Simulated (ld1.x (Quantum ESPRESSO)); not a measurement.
# Building the PAW potential for lithium (Li) (BP86, non-relativistic).

| Quantity | Value |
| --- | --- |
| Element | Li (Z = 3) |
| Generator | ld1.x (Quantum ESPRESSO) 7.5 |
| Type | PAW |
| Functional | BP86 |
| Relativity | non-relativistic |
| Frozen core | [He] |
| Valence charge | 1 |
| Reference configuration | 2s1 2p0 |
| Partial waves | 2s (bound): rcut 3.15, rcutus 3.70 bohr; 2s channel at 1.75 Ry: rcut 3.15, rcutus 3.70 bohr; 2p (bound, empty): rcut 3.75, rcutus 4.60 bohr; 2p channel at 1.65 Ry: rcut 3.75, rcutus 4.60 bohr |
| Local potential | all-electron potential smoothed inside 3.20 bohr (lloc = -1) |
| Core correction | Bessel-smoothed model core, default radius (core density twice the valence density) |
| Augmentation charge | BESSEL, radius 2.20 bohr |

All-electron outer shells of the reference configuration (BP86, non-relativistic, ld1.x):

```
shell  level (eV)  outermost node (bohr)  outermost maximum (bohr)
   2s       -2.96                   0.83                      3.12
   2p       -1.17                      –                      3.91
```

**Question.** Does this generation succeed?

**Answer.** No. ld1.x (Quantum ESPRESSO) 7.5 stopped with "new_paw_hamiltonian: negative rho": the spherical valence density built from the smooth waves and the augmentation charge turned negative at some radius.

Timing: the run behind this lasted 0.09 s of wall time on one thread (processor not recorded).
